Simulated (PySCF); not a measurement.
C7H11FSi2.
SMILES with atom numbers: `[CH:1]#[C:2][Si@@:3]1([F:4])[CH:5]=[C:6]([CH2:7][CH2:8][CH3:9])[SiH2:10]1`

Probes without a nucleus sit at each ring's centroid and 1 Å off its mean plane on both sides; NICS is minus the shielding there, NICSzz its component along the normal. Level: GIAO PBE0/pcSseg-1 (PySCF, non-relativistic, gas phase) on the GFN2-xTB geometry, one conformer.

Ring bond lengths (Å), with Mayer bond orders in brackets: Si3–C5 1.897 (0.85), C5–C6 1.345 (1.82), C6–Si10 1.915 (0.87), Si10–Si3 2.323 (0.91).

What do the NICS probes read (ppm)?

```
          ring                                                        type  NICS(0)  NICS(1), two faces  NICS(1)zz, two faces  rms pucker (Å)  centre to ring atoms, mean (Å)
Si3–C5–C6–Si10  4-membered ring with 2 Si; formal bonds 1 double, 3 single     -0.2         -3.0 / -4.4             3.7 / 1.0            0.00                            1.31
```

What do they say, and how far can they be read as aromaticity?

- Si3–C5–C6–Si10: mean NICS(1)zz 2.3 ppm, near zero. Si3, Si10 have four or more neighbours; no verdict on aromaticity is drawn.

What is the mean of the two in-plane components of NICS at the first NICS(1) probe listed for ring Si3–C5–C6–Si10, 1 Å off the ring?

The isotropic value is a third of the trace: (3 × -3.0 − (3.7))/2 = -6.3 ppm.

The values belong to the conformer `[CH:1]#[C:2][Si@@:3]1([F:4])[CH:5]=[C:6]([CH2:7][CH2:8][CH3:9])[SiH2:10]1`: C5–C6–C7–C8 -122°, C6–C7–C8–C9 180°.

Run time: the PBE0/pcSseg-1 NMR shielding run behind this (21 atoms in its input) took 1.7 min on one thread of Arm Neoverse N1, with a peak memory of 1.1 GiB. The host was shared with other jobs.
